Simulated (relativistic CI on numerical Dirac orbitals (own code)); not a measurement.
# Line list: Electric-dipole lines, Th⁶⁺

Calculated at this level of theory: Dirac-Coulomb-Breit CI, orbitals from a KLI potential per configuration, QED by a radiative potential, unscaled Slater integrals (own radial code, finite nucleus).

Configurations in the expansion (outside the closed core [Xe] 4f14): 5d10.6s2.6p4, 5d10.6s.6p5, 5d10.6s2.6p3.6d, 5d10.6s2.6p3.5f, 5d10.6p6, 5d10.6s2.6p3.6f, 5d10.6s.6p4.6d, 5d10.6s2.6p3.7s, 5d10.6s2.6p2.5f.6d, 5d10.6s2.6p3.6g, 5d10.6s2.6p3.7p, 5d10.6s.6p4.5f, 5d10.6s.6p4.6f, 5d10.6s.6p3.5f2, 5d10.6s2.6p3.7d, 5d10.6s2.6p2.5f.7s, 5d10.6s2.6p3.8s, 5d10.6p5.5f, 5d9.6s2.6p4.5f, 5d10.6s.6p4.6g, 5d10.6s2.6p3.5g, 5d10.6s2.6p2.6d.6f, 5d10.6s2.6p2.5f.5g, 5d10.6s2.6p3.8p, 5d10.6s.6p3.6d2, 5d10.6p5.7s, 5d10.6s.6p4.7s, 5d10.6s2.6p2.5f2, 5d10.6s2.6p.5f2.6d, 5d10.6s2.6p.5f3, 5d10.6s2.6p.5f2.6f, 5d10.6s.6p2.5f2.6d, 5d10.6s2.6p.5f2.7s, 5d10.6s2.6p2.6d2, 5d10.6s2.6p.6d3, 5d10.6s2.6p.5f.6d2, 5d10.6s2.6p.6d2.6f, 5d10.6s.6p2.6d3, 5d10.6s2.6p.6d2.7s. Double excitations out of closed p, d and f shells are left out; levels of such configurations are missing from the list, as are those of other unlisted configurations, and high levels can miss mixing partners. These lack a partner that the ground configuration has and come out too high: 5d9.6s2.6p4.5f, 5d10.6s2.6p3.6g, 5d10.6s2.6p3.7p, 5d10.6s.6p4.5f, 5d10.6s.6p4.6f.

```tsv
λ vac (Å)	Lower	Upper	A (s⁻¹)	log gf	S velocity/length
343.37	5d10.6s2.6p4 3P_2 [1]	5d10.6s2.6p3.6d 3P°_1 [81]	3.05e+10	0.21	0.74
344.18	5d10.6s2.6p4 3P_1 [3]	5d10.6s2.6p3.6d 3D°_2 [208]	1.63e+10	0.16	0.74
349.24	5d10.6s2.6p4 1S_0 [2]	5d10.6s2.6p3.6d 3D°_1 [91]	5.00e+10	0.44	0.70
349.26	5d10.6s2.6p4 1D_2 [4]	5d10.6s.6p4.5f 3F°_3 [223]	8.28e+09	0.03	0.68
350.40	5d10.6s2.6p3.5f 3G_3 [5]	5d10.6s2.6p2.5f.6d 3D°_3 [388]	1.32e+10	0.23	0.75
350.82	5d10.6s2.6p4 3P_1 [3]	5d10.6s2.6p3.6d 3P°_1 [191]	3.66e+10	0.31	0.72
352.09	5d10.6s2.6p3.5f 3G_3 [5]	5d10.6s2.6p2.5f.6d 3H°_4 [382]	2.81e+10	0.67	0.74
352.40	5d10.6s2.6p3.5f 3G_3 [5]	5d10.6s2.6p2.5f.6d 3G°_3 [380]	9.68e+09	0.10	0.82
353.78	5d10.6s2.6p4 1D_2 [4]	5d10.6s2.6p3.6d 3D°_2 [208]	2.23e+10	0.32	0.70
353.95	5d10.6s2.6p4 3P_2 [1]	5d10.6s2.6p3.6d 3P°_2 [71]	4.73e+10	0.65	0.71
354.18	5d10.6s2.6p4 3P_1 [3]	5d10.6s2.6p3.6d 3P°_0 [181]	6.41e+10	0.08	0.73
354.70	5d10.6s2.6p4 3P_2 [1]	5d10.6s2.6p3.6d 3S°_1 [70]	4.81e+10	0.43	0.67
355.10	5d10.6s2.6p4 1D_2 [4]	5d10.6s2.6p3.6d 1F°_3 [206]	3.27e+10	0.64	0.73
357.49	5d10.6s2.6p3.5f 5F_2 [7]	5d10.6s2.6p2.5f.6d 3F°_3 [391]	1.86e+10	0.40	0.75
358.05	5d10.6s2.6p4 3P_2 [1]	5d10.6s2.6p3.6d 3D°_3 [68]	5.45e+10	0.87	0.71
358.10	5d10.6s2.6p4 1D_2 [4]	5d10.6s.6p4.5f 5G°_3 [201]	9.29e+09	0.10	0.77
359.03	5d10.6s2.6p3.5f 5F_4 [6]	5d10.6s2.6p2.5f.6d 3H°_5 [373]	3.70e+10	0.90	0.75
360.80	5d10.6s2.6p4 1D_2 [4]	5d10.6s2.6p3.6d 3P°_1 [191]	2.07e+10	0.08	0.72
365.11	5d10.6s2.6p4 3P_2 [1]	5d10.6s2.6p3.6d 3F°_2 [64]	1.32e+10	0.12	0.68
366.86	5d10.6s2.6p3.5f 3G_5 [9]	5d10.6s2.6p2.5f.6d 3H°_6 [378]	2.03e+10	0.73	0.73
368.62	5d10.6s2.6p3.5f 3G_5 [9]	5d10.6s2.6p2.5f.6d 3I°_6 [369]	1.16e+10	0.49	0.74
384.37	5d10.6s2.6p4 3P_2 [1]	5d10.6s2.6p3.7s 3S°_1 [54]	1.26e+10	-0.08	0.84
385.47	5d10.6s2.6p4 3P_1 [3]	5d10.6s2.6p3.7s 3S°_1 [114]	2.45e+10	0.21	0.75
385.95	5d10.6s2.6p4 1D_2 [4]	5d10.6s2.6p3.7s 1D°_2 [135]	2.19e+10	0.39	0.76
393.25	5d10.6s2.6p4 3P_2 [1]	5d10.6s2.6p3.7s 3P°_2 [51]	8.29e+09	-0.02	0.83
394.93	5d10.6s2.6p3.5f 3G_5 [9]	5d10.6s2.6p2.5f.6d 3G°_4 [288]	9.53e+09	0.30	0.71
397.55	5d10.6s2.6p4 1D_2 [4]	5d10.6s2.6p3.7s 3S°_1 [114]	1.75e+10	0.09	0.65
418.29	5d10.6s2.6p4 1D_2 [4]	5d10.6s.6p5 1P°_1 [96]	2.48e+10	0.29	0.55
424.34	5d10.6s2.6p4 3P_1 [3]	5d10.6s2.6p3.6d 1D°_2 [92]	3.09e+10	0.62	0.65
439.02	5d10.6s2.6p4 1D_2 [4]	5d10.6s2.6p3.6d 1D°_2 [92]	1.38e+10	0.30	0.59
450.98	5d10.6s2.6p4 1D_2 [4]	5d10.6s2.6p3.6d 3F°_3 [89]	2.29e+10	0.69	0.70
451.03	5d10.6s2.6p4 3P_1 [3]	5d10.6s2.6p3.6d 3P°_1 [81]	1.06e+10	-0.01	0.63
452.64	5d10.6s2.6p3.5f 3F_4 [11]	5d10.6s.6p4.5f 3G°_5 [232]	5.28e+09	0.25	0.69
453.64	5d10.6s2.6p3.6d 3F°_2 [14]	5d10.6s2.6p2.6d2 5G_3 [347]	9.77e+09	0.32	0.86
458.62	5d10.6s2.6p4 3P_2 [1]	5d10.6s.6p5 3P°_2 [38]	8.71e+09	0.14	0.57
461.14	5d10.6s2.6p4 3P_2 [1]	5d10.6s2.6p3.6d 3D°_3 [36]	1.74e+10	0.59	0.66
461.56	5d10.6s2.6p3.5f 3G_3 [5]	5d10.6s2.6p2.5f.6d 5H°_4 [160]	4.35e+09	0.10	0.70
461.72	5d10.6s2.6p3.5f 3G_3 [5]	5d10.6s2.6p2.5f.6d 5G°_3 [159]	4.86e+09	0.04	0.66
462.79	5d10.6s2.6p3.5f 5F_4 [6]	5d10.6s2.6p2.5f.6d 3G°_5 [171]	9.35e+09	0.52	0.69
464.17	5d10.6s2.6p4 1D_2 [4]	5d10.6s2.6p3.6d 3F°_2 [83]	6.30e+09	0.01	0.62
469.20	5d10.6s2.6p3.5f 3G_5 [9]	5d10.6s.6p4.5f 5G°_6 [184]	1.16e+10	0.70	0.66
470.92	5d10.6s2.6p3.5f 5F_4 [6]	5d10.6s2.6p2.5f.6d 5H°_4 [160]	3.92e+09	0.07	0.69
472.89	5d10.6s2.6p3.5f 5F_2 [7]	5d10.6s2.6p2.5f.6d 5G°_2 [167]	8.04e+09	0.13	0.66
475.29	5d10.6s2.6p3.6d 3F°_4 [23]	5d10.6s.6p4.6d 5F_5 [356]	1.12e+10	0.62	0.84
515.78	5d10.6s2.6p3.6d 3F°_4 [23]	5d10.6s2.6p3.6f 3G_5 [287]	9.52e+09	0.62	0.85
```

Terms are leading LS components. Brackets give the number of a level in order of energy, since labels repeat. The list gives strong lines, with weight on those to low levels, among the lowest 400 of 9404 levels, so that lines to higher ones, which can be the strongest, are missing. Levels whose partners in the same complex of configurations lie outside the list can be far off, and so can their lines. Rates are taken at the computed energies, electric ones in the length gauge. A velocity-to-length ratio far from 1 marks an uncertain rate.

At this charge configurations can still be misplaced by up to about 7 % of their energy. Levels and lines within the n = 5 or 6 shells can be off by up to 10 % or somewhat more, and those that change n by about 2 %, since core polarisation is missing. Levels that differ in their count of f electrons can be misplaced by several ten thousand cm⁻¹, since the correlation energy of f electrons is missing or only estimated; rates across such gaps can be off by orders of magnitude.

LS names give the leading component of a level, which can be under half, so a name can repeat, a term be missing and a line seem to break the LS rules.

Cost: the run behind this took 27 s on one thread of Intel Xeon Platinum 8259CL (Skylake/Cascade Lake). The host was shared, so the time is rough.
